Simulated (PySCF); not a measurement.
# Static response to an electric field

Compound: C₂H₈SSi.
Structure used (PBE0-D3(BJ)/def2-SVP), in Å, numbered top down from 1:
```
atom  x, y, z in Å
C1    -2.2081    0.2815   -0.0742
Si2   -0.4704   -0.4048   -0.1833
S3     0.8364    0.9650    0.8243
C4     2.4245    0.1091    0.5720
H5    -2.9180   -0.3971   -0.5719
H6    -2.2699    1.2657   -0.5622
H7    -2.5170    0.3952    0.9758
H8    -0.0393   -0.5635   -1.6095
H9    -0.3810   -1.7574    0.4551
H10    2.4266   -0.8819    1.0481
H11    3.1990    0.7279    1.0445
H12    2.6599    0.0071   -0.4972
```

Level: wB97X-D/def2-SVPD (PySCF), static field, nuclei fixed, core orbitals frozen in the response. The polarisability tensor in these axes (au):

```
x   89.25  1.00  4.82
y    1.00 69.07  3.81
z    4.82  3.81 65.78
```

**Question.** Diagonalise the tensor; give its mean and Δα, where Δα² is half the sum of the squared differences of the eigenvalues.

**Answer.** Principal values 62.80, 70.96 and 90.34 au; mean 74.70 au = 11.07 Å³ = 12.32 × 10⁻⁴⁰ C²·m²/J; Δα = 24.50 au (33 % of the mean).

**Question.** What is the dipole moment, and where does it point?

**Answer.** (0.07, -0.88, -0.51) D, 1.02 D in size, pointing from the negative to the positive side. Measured along this direction, the outermost atoms are S3 at the negative end and H8 and H9 at the positive end.

**Question.** Traceless (Buckingham) quadrupole moment about the centre of nuclear charge: eigenvalues?

**Answer.** -4.51, -3.60, 8.12 D·Å. The values depend on the origin, since the dipole doesn't vanish. The electronic extent ⟨r²⟩ about the same centre is 660 bohr², a root-mean-square distance of 1.92 Å for the 50 electrons.

**Question.** Estimate the molar refractivity from the static electronic polarisability.

**Answer.** Lorentz–Lorenz: R = (4π/3)N_A α = 2.5225 cm³/(mol·Å³) × 11.07 Å³ = 27.9 cm³/mol, in the limit of long wavelengths.

**Question.** In a dilute gas of rigid molecules at 273 K, how does the orientational term μ²/3kT compare with the electronic polarisability?

**Answer.** In Gaussian units μ²/3kT = 9.18 Å³ against 11.07 Å³, a ratio of 0.83; the Debye molar polarisation (4π/3)N_A(α + μ²/3kT) is 51.1 cm³/mol, leaving out the vibrational part.

**Question.** Find the Langevin capture rate constant for NO+ (29.998 u) meeting this molecule (92.012 u), k = 2.342 × 10⁻⁹ cm³/s × √(α in Å³ / reduced mass in u).

**Answer.** The reduced mass is 22.62 u, so k = 1.64 × 10⁻⁹ cm³/s. The formula leaves out the permanent dipole, which adds to the capture rate.

One conformer (not necessarily the lowest) at the PBE0-D3(BJ)/def2-SVP geometry, without solvent, vibrations or thermal averaging.

The run behind these numbers computed excited states and ΔSCF ions as well. Time: 40 s. Hardware: one thread of an Arm Neoverse V1, no GPU, on a shared host.
